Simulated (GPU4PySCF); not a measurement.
Pt(MeCp)(Me)3 (C₉H₁₆Pt), SMILES c1[c-](C)ccc1.[Pt+]([CH3])([CH3])[CH3] (of its parts, which are bonded in the computed structure), neutral, multiplicity 1.

Geometry: B3LYP-D3(BJ)/def2-TZVP. The spin state was assumed, not searched. The isomer is the one that the SMILES or the coordinates give; other isomers of the formula were not compared. The def2 effective core potentials stand for the cores of Pt; spin–orbit coupling is left out.

Two levels are set side by side: TDA-PBE/def2-SVPD (GPU4PySCF) and TDA-M06-2X/def2-SVPD (GPU4PySCF). Vertical, same geometry. The lowest singlet is HOMO−1→LUMO 62 %, HOMO→LUMO+1 36 % with PBE and HOMO−1→LUMO 51 %, HOMO→LUMO+1 27 %, HOMO−4→LUMO 10 % with the other functional; states are paired by order. Differences are taken from unrounded values.

| quantity | TDA-M06-2X | TDA-PBE | TDA-PBE minus TDA-M06-2X |
|---|---|---|---|
| lowest singlet excitation (eV) | 4.26 | 3.90 | -0.35 |
| lowest triplet excitation (TDA) (eV) | 3.97 | 3.55 | -0.42 |
| first bright state (f over 0.05) (eV) | 5.07 | 4.59 | -0.48 |
| its oscillator strength | 0.23 | 0.16 | -0.07 |

Functionals without exact exchange tend to place singlet excitations lower, as here. Differences between two approximate levels are no errors against the true value.
